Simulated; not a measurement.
Results of a calculation; reference values are marked as such.
All-electron atom: Es93+ in [He] 2s2 2p2 (the NIST ground configuration). Level of theory: scalar-relativistic Kohn-Sham, SCAN, spin-polarised, spherical densities, finite nucleus; open shells are filled with parallel spins first (spin-orbit coupling, left out, can overturn this in heavy ions); meta-GGA in the generalised Kohn-Sham scheme; Fermi nuclear charge, rms radius 5.85 fm (estimated from 0.836 A^(1/3) + 0.57 fm) (a radial shooting solver on a logarithmic mesh with Libxc functionals).

Normalised radial functions P(r) = r R(r), r in bohr:

```
   r/bohr * 2s up, o 2p up (the largest magnitude, 4.57, reaches the edge; | marks zero, & curves that meet)
 0.001063                             o        *
 0.001308                             o         *
 0.001624                             |o         *
 0.001999                             |o           *
 0.002461                             |o            *
 0.003055                             | o            *
 0.003761                             |  o           *
  0.00463                             |  o           *
 0.005747                             |    o         *
 0.007075                             |     o       *
 0.008711                             |       o  *
  0.01081                             |       *  o
  0.01331                             |  *          o
  0.01639                         *   |                o
  0.02034                  *          |                    o
  0.02504           *                 |                       o
  0.03083     *                       |                         o
  0.03827  *                          |                         o
  0.04712  *                          |                        o
  0.05801      *                      |                    o
  0.07142           *                 |               o
  0.08864                  *          |         o
   0.1091                        *    |     o
   0.1344                           * | o
   0.1668                            *|o
   0.2053                             &
   0.2528                             &
   0.3138                             &
   0.3863                             &
```

2s up: eigenvalue -38014 eV, 1 radial node at r = 0.0146 bohr, <r> = 0.0498 bohr, 90 % of the charge inside 0.0779 bohr. 2p up: eigenvalue -32932 eV, 0 radial nodes, <r> = 0.0469 bohr, 90 % of the charge inside 0.0765 bohr.

Run time: the run behind this took 0.14 s on one thread (processor not recorded).
